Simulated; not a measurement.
Results of a calculation; reference values are marked as such.
Species: U III. Configuration: [Rn] 5f4 (the NIST ground configuration).

Level of theory: scalar-relativistic Kohn-Sham, r2SCAN, spin-polarised, spherical densities, finite nucleus; open shells are filled with parallel spins first (spin-orbit coupling, left out, can overturn this in heavy ions); meta-GGA in the generalised Kohn-Sham scheme; Fermi nuclear charge, rms radius 5.8571 fm (a radial shooting solver on a logarithmic mesh with Libxc functionals).

Energy parts (eV):
| part | energy |
|---|---|
| total | -760943.38 |
| kinetic | 893704.69 |
| electron-nucleus | -1924304.79 |
| Hartree | 282503.69 |
| exchange-correlation | -12846.97 |

Orbitals (lengths in bohr, moments of r in powers of bohr; r(max) is where P^2 peaks):
[
 {"orbital": "1s down", "occ.": "1", "eigenvalue (eV)": "-116059.4", "r(max)": "0.008129"},
 {"orbital": "1s up", "occ.": "1", "eigenvalue (eV)": "-116059.4", "r(max)": "0.008129"},
 {"orbital": "2s down", "occ.": "1", "eigenvalue (eV)": "-21744.73", "r(max)": "0.04830"},
 {"orbital": "2s up", "occ.": "1", "eigenvalue (eV)": "-21744.71", "r(max)": "0.04830"},
 {"orbital": "2p down", "occ.": "3", "eigenvalue (eV)": "-18076.29", "r(max)": "0.04127"},
 {"orbital": "2p up", "occ.": "3", "eigenvalue (eV)": "-18076.28", "r(max)": "0.04127"},
 {"orbital": "3s up", "occ.": "1", "eigenvalue (eV)": "-5511.391", "r(max)": "0.1366"},
 {"orbital": "3s down", "occ.": "1", "eigenvalue (eV)": "-5510.939", "r(max)": "0.1366"},
 {"orbital": "3p up", "occ.": "3", "eigenvalue (eV)": "-4489.150", "r(max)": "0.1394"},
 {"orbital": "3p down", "occ.": "3", "eigenvalue (eV)": "-4488.682", "r(max)": "0.1394"},
 {"orbital": "3d up", "occ.": "5", "eigenvalue (eV)": "-3597.294", "r(max)": "0.1141"},
 {"orbital": "3d down", "occ.": "5", "eigenvalue (eV)": "-3596.944", "r(max)": "0.1141"},
 {"orbital": "4s up", "occ.": "1", "eigenvalue (eV)": "-1419.160", "r(max)": "0.3044"},
 {"orbital": "4s down", "occ.": "1", "eigenvalue (eV)": "-1418.936", "r(max)": "0.3044"},
 {"orbital": "4p up", "occ.": "3", "eigenvalue (eV)": "-1083.945", "r(max)": "0.3251"},
 {"orbital": "4p down", "occ.": "3", "eigenvalue (eV)": "-1083.794", "r(max)": "0.3251"},
 {"orbital": "4d up", "occ.": "5", "eigenvalue (eV)": "-743.9491", "r(max)": "0.3283"},
 {"orbital": "4d down", "occ.": "5", "eigenvalue (eV)": "-743.7693", "r(max)": "0.3284"},
 {"orbital": "4f up", "occ.": "7", "eigenvalue (eV)": "-384.2219", "r(max)": "0.2861"},
 {"orbital": "4f down", "occ.": "7", "eigenvalue (eV)": "-383.8426", "r(max)": "0.2862"},
 {"orbital": "5s up", "occ.": "1", "eigenvalue (eV)": "-323.1599", "r(max)": "0.6351"},
 {"orbital": "5s down", "occ.": "1", "eigenvalue (eV)": "-321.8202", "r(max)": "0.6340"},
 {"orbital": "5p up", "occ.": "3", "eigenvalue (eV)": "-220.2917", "r(max)": "0.7048"},
 {"orbital": "5p down", "occ.": "3", "eigenvalue (eV)": "-218.3402", "r(max)": "0.7032"},
 {"orbital": "5d up", "occ.": "5", "eigenvalue (eV)": "-110.5390", "r(max)": "0.7976"},
 {"orbital": "5d down", "occ.": "5", "eigenvalue (eV)": "-107.9384", "r(max)": "0.7952"},
 {"orbital": "6s up", "occ.": "1", "eigenvalue (eV)": "-59.9649", "r(max)": "1.361"},
 {"orbital": "6s down", "occ.": "1", "eigenvalue (eV)": "-57.3958", "r(max)": "1.367"},
 {"orbital": "6p up", "occ.": "3", "eigenvalue (eV)": "-35.3736", "r(max)": "1.627"},
 {"orbital": "6p down", "occ.": "3", "eigenvalue (eV)": "-33.4444", "r(max)": "1.639"},
 {"orbital": "5f up", "occ.": "4", "eigenvalue (eV)": "-13.8948", "r(max)": "1.076"},
 {"orbital": "7s up", "occ.": "0", "eigenvalue (eV)": "-13.6676", "r(max)": "3.275"},
 {"orbital": "6d up", "occ.": "0", "eigenvalue (eV)": "-12.9854", "r(max)": "2.311"},
 {"orbital": "7s down", "occ.": "0", "eigenvalue (eV)": "-12.0556", "r(max)": "3.304"},
 {"orbital": "6d down", "occ.": "0", "eigenvalue (eV)": "-11.3119", "r(max)": "2.309"},
 {"orbital": "5f down", "occ.": "0", "eigenvalue (eV)": "-11.0436", "r(max)": "1.074"}
]

The highest occupied level is 5f up at -13.895 eV. The spin density at the nucleus is -4.87 e/bohr^3 (1s 0.08, 2s -0.38, 3s -11.04, 4s 13.97, 5s -51.76, 6s 44.26). The electron density at the nucleus is 6.763e+06 e/bohr^3 (large components only). Spin moment in Bohr magnetons: 4. For comparison, the ionisation energy in NIST's Atomic Spectra Database is 19.8 eV (measured). In exact Kohn-Sham theory the highest level is minus the ionisation energy, but local and semilocal functionals leave it too shallow, through self-interaction and a potential that decays too fast; potentials with the right tail come closer. The density falls to 0.001 e/bohr^3 at r = 3.81 bohr. Summed over all electrons, <r^2> = 57.99 bohr^2, which gives a Langevin (diamagnetic) susceptibility term of -45.9 x 10^-6 cm^3/mol.

Time and hardware: the run behind this needed 0.31 s (wall time) on one thread (processor not recorded).
